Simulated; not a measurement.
`NCC([SiH3])S` and `NCCS` differ in one atom or group.

PBE0-D4/def2-TZVP geometries, multiplicity 1. Each molecule was computed in one conformer, which needn't be the lowest.

```
                                        property  `NCC([SiH3])S`
            HOMO–LUMO gap (PBE0/def2-TZVPP) / eV            7.08
  size of the dipole moment (PBE/def2-TZVPP) / D            1.91
           LUMO energy (ωB97M-V/def2-TZVPP) / eV            1.92
             HOMO–LUMO gap (PBE/def2-TZVPP) / eV            4.91
size of the dipole moment (B3LYP/def2-TZVPP) / D            1.89
             HOMO energy (B3LYP/def2-TZVPP) / eV           -6.64
```

(1) Give the same properties after the change, and the shifts. (Estimate.)

Answers

(1) The calculation gave: 
```csv
property,`NCCS`,shift
HOMO–LUMO gap (PBE0/def2-TZVPP) / eV,7.30,0.22
size of the dipole moment (PBE/def2-TZVPP) / D,1.99,0.08
LUMO energy (ωB97M-V/def2-TZVPP) / eV,2.23,0.31
HOMO–LUMO gap (PBE/def2-TZVPP) / eV,4.97,0.06
size of the dipole moment (B3LYP/def2-TZVPP) / D,2.03,0.14
HOMO energy (B3LYP/def2-TZVPP) / eV,-6.54,0.10
```

With PBE0 the HOMO rises by 0.10 eV and the LUMO rises by 0.32 eV, so the gap widens by about 0.22 eV. PBE moves the HOMO by 0.23 eV and ωB97M-V by 0.04 eV. The zero-point energy changes by -39.2 kJ/mol with -9 modes. Dipoles are sizes alone; their direction can turn.

B3LYP here is the variant with VWN-RPA as its local correlation; programs differ in this.

Positive LUMOs are unbound, so they and the gaps depend on the basis.

Wall times of runs on species here (11 to 14 atoms): PBE0-D4/def2-TZVPP single point (2 runs), 3.3 to 4.5 s each; B97M-V/def2-TZVPP single point (2 runs), 8 to 9 s each; wB97M-V/def2-TZVPP single point (2 runs), 10 to 12 s each; PBE0-D4/def2-TZVP relaxation (2 runs), 25 to 62 s each; PBE0-D4/def2-TZVP vibrational analysis (2 runs), 2.5 to 4.2 min each. They ran on 2 to 4 threads of AMD EPYC 7B13 or Intel Xeon Platinum 8488C. The hosts were shared, so the times are rough. The program was a development build.
